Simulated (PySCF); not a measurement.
**Removal energies of Bh(7+) from EOM-IP-GCCSD**

Reference: closed-shell Bh(7+), [Rn] 5f14; one electron is removed. Calculated with PySCF 2.14, two-component X2C-1e with screened spin-orbit coupling, dyall-v2z with one added diffuse shell each of s, p, d, f type (27s24p17d13f, 275 functions); frozen [Xe] 4f14 5d10; the 226 highest virtual spinors dropped; of the others 110 kept and the rest restored at second order. No Breit or QED terms. Binding energies in eV.

```tsv
level	Koopmans	second order	EOM-CCSD
6p1/2	161.05	159.83	160.27
5f5/2	137.15	133.02	134.42
5f7/2	132.66	128.84	130.13
6p3/2	128.39	128.48	128.74
```

In EOM-CCSD the overlap with the one-orbital guess is low for 5f5/2 (weight 0.71), 5f7/2 (weight 0.90). That can mean mixing with two-hole, one-particle states, where second order and EOM-CCSD lose accuracy, or only a rotation among the degenerate components of the shell; the terms of those configurations are not listed.

For comparison, the ionisation energy of Bh(7+) is 134 ± 2.1 eV (theoretical estimate listed by NIST; NIST Atomic Spectra Database, ionization energies).

Only part of the computed levels is shown.

Where second order misses EOM-CCSD by more than 1 eV, it overshoots the relaxation and correlation of that hole or particle, which higher orders damp.

Timing: the PySCF run behind this lasted 18 s of wall time on 8 threads of Intel Xeon 6975P-C. The host was shared, so the time is rough. Work shared with other runs, such as the integrals, isn't counted.
